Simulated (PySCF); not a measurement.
One conformer, non-relativistic, no solvent, fast rotation and ring inversion assumed for equivalent nuclei. NMR shieldings at PBE0/pcSseg-1/GIAO; structure optimised with GFN2-xTB; PySCF 2.14.0 with density-fitted response routines.

References, each an isolated molecule treated in the same way: 1H (σ = 31.72 ppm) and 13C (σ = 186.93 ppm) against TMS. Shifts are as computed. Against solution values, carbons near 30 ppm lie about +3 ppm off and those near 130 ppm about +5 ppm; carbons on Cl a further +6 ppm. Of 1211 compounds with measured shifts, 218 miss one by over three times the rms of a fit or turn the order of signals round; such compounds aren't used in these exercises. Carbons bonded to Cl come out too deshielded. OH and NH positions are gas-phase values without hydrogen bonding to other molecules.

(1) Order these molecules by the shift of their most deshielded carbon-bound hydrogen, lowest δ first.
A. C/C(=N\[SiH3])[C@H](C)OC=O
B. CC(C)=CCl
C. C=C(C=O)[Si@](N)([SiH3])[SiH2]C
D. COC[Si]1(C#N)[SiH2]C[SiH2]1

(2) How many 13C and 1H signals does each give (equivalence by symmetry and fast rotation, but not about amide C–N or C=N bonds)? `C/C(=N\[SiH3])[C@H](C)OC=O`, `CC(C)=CCl`, `C=C(C=O)[Si@](N)([SiH3])[SiH2]C`, `COC[Si]1(C#N)[SiH2]C[SiH2]1`

Answers

(1) D (3.61 ppm, hydrogen on a methyl carbon bonded to O), B (5.91 ppm, hydrogen on an alkene CH), A (8.32 ppm, hydrogen on an ester carbonyl carbon), C (9.87 ppm, hydrogen on an aldehyde carbonyl carbon).

(2) C/C(=N\[SiH3])[C@H](C)OC=O: 5 C, 5 H; CC(C)=CCl: 4 C, 3 H; C=C(C=O)[Si@](N)([SiH3])[SiH2]C: 4 C, 8 H; COC[Si]1(C#N)[SiH2]C[SiH2]1: 4 C, 6 H.

Run times: 4 timed runs behind this (PBE0/pcSseg-1 NMR shielding; inputs of 12 to 22 atoms) needed 8.3 s to 3.7 min of wall time each, on one thread of Arm Neoverse V2 or Intel Xeon at 2.5 GHz (where recorded). Some hosts were shared with other jobs, which can slow a run.
